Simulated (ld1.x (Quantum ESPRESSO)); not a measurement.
# iridium: PAW pseudisation with PBE, fully relativistic reference atom.

ld1.x (Quantum ESPRESSO) 7.5 input, shortened:

```
&input
   title='Ir', zed=77., rel=2, dft='PBE', iswitch=3,
   config='[Xe] 4f14 5d7 6s2 6p0', rel_dist='average'
 /
 &inputp
   pseudotype=3, lpaw=.true., tm=.true., lloc=-2, rcloc=0.40,
   nlcc=.true., new_core_ps=.true., rcore=0.40,
   which_augfun='GAUSS', rmatch_augfun=0.35
 /
6
5S  1  0   2.00   0.00  1.25  1.45  0.0
6S  2  0   2.00   0.00  1.25  1.45  0.0
5P  2  1   6.00   0.00  0.40  0.50  0.0
6P  3  1   0.00   0.00  0.40  0.50  0.0
5D  3  2   7.00   0.00  1.30  1.60  0.0
5D  3  2   0.00   1.65  1.30  1.60  0.0
 &test
   configts(1)='5s2 5p6 5d7 6s2 6p0'
 /
```

Open shells are filled in proportion to 2j + 1 (rel_dist='average').

(1) Does this generation succeed?

## Answers

(1) No. ld1.x (Quantum ESPRESSO) 7.5 stopped with "compute_chi: chi too large beyond r_c": the function χ = (ε − T − V_loc)φ does not vanish beyond the cutoff radius. The 5p radius of 0.50 bohr lies inside the outermost node of the all-electron wave at 0.54 bohr.

The calculation behind this lasted 0.15 s of wall time on one thread (processor not recorded).
